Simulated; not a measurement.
Cost and result up the ladder for Mo2(O2CCF3)4 (Mo2C8O8F12) (30 atoms). Total charge 0; singlet. Geometry: PBE-D4/def2-SVP.

```xyz
30

Mo    0.016   -0.651    0.833
Mo   -0.090    0.645   -0.830
O    -1.150   -2.089   -0.128
C    -1.545   -1.805   -1.307
C    -2.346   -2.864   -2.084
F    -1.487   -3.636   -2.786
F    -3.038   -3.648   -1.245
F    -3.196   -2.281   -2.942
O    -1.263   -0.710   -1.897
O    -1.702    0.180    1.675
C    -2.259    1.122    1.019
C    -3.492    1.807    1.632
F    -4.290    2.295    0.672
F    -4.189    0.944    2.385
F    -3.084    2.829    2.415
O    -1.814    1.559   -0.094
O     1.194    0.702    1.897
C     1.480    1.796    1.306
C     2.405    2.793    2.025
F     2.250    2.711    3.354
F     2.149    4.048    1.629
F     3.688    2.498    1.721
O     1.082    2.080    0.128
O     1.739   -1.566    0.096
C     2.181   -1.132   -1.019
C     3.484   -1.733   -1.575
F     3.639   -2.998   -1.158
F     3.482   -1.710   -2.916
F     4.530   -1.002   -1.132
O     1.627   -0.187   -1.673
```

The program on 2 threads of AMD EPYC 7R13 on a shared host and a share (18 GiB) of an NVIDIA H100 80GB HBM3. Times are rough, and most runs start from the orbitals of an earlier one. No level here is sound enough to serve as a yardstick. Binding counts from free atoms at the same level (Mo septet, O triplet, C triplet, F doublet; other spins of the atoms weren't run), without zero-point energy or a counterpoise term.

In the def2 sets Mo takes a core potential; there is no spin–orbit coupling. Correlated methods freeze 28 core orbitals; core or outer-core shells of Mo are correlated, in sets that lack core-valence functions. The rows differ in basis, and correlated rows in double-zeta sets carry the largest basis error. Single mean-field runs in def2-SVP, def2-TZVP are fitted with def2-universal-jkfit.

Run but left out: HF/STO-3G (restricted singlet, unstable in another Hartree–Fock run and untested here); MP2/def2-SVP (restricted singlet, unstable towards broken spin symmetry).

Correlated methods converge slowly with the basis, most of all in double-zeta sets.

| level | functions | wall time | binding energy per atom (eV) | remarks |
| --- | --- | --- | --- | --- |
| PBE-D4/def2-SVP | 454 | 6 s | 5.48 | restricted SCF unstable in HF |
| LDA (SPW92)/def2-TZVP | 948 | 8 s | 6.22 | restricted SCF unstable in HF |
| PBE0-D4/def2-SVP | 454 | 8 s | 5.10 | restricted SCF unstable in HF |
| RPA@PBE/def2-SVP | 454 | 12 s | 4.39 | restricted SCF unstable in HF |
| r2SCAN0-D4/def2-TZVP | 948 | 12 s | 4.72 | restricted SCF unstable in HF |
| PBE-D4/def2-TZVP (with forces) | 948 | 14 s | 5.30 | restricted SCF unstable in HF |
| PBE0-D4/def2-TZVP | 948 | 15 s | 4.96 | restricted SCF unstable in HF |
| r2SCAN-D4/def2-TZVP (with forces) | 948 | 16 s | 5.00 | restricted SCF unstable in HF |
| B97M-V/def2-TZVP | 948 | 21 s | 4.93 | restricted SCF unstable in HF |
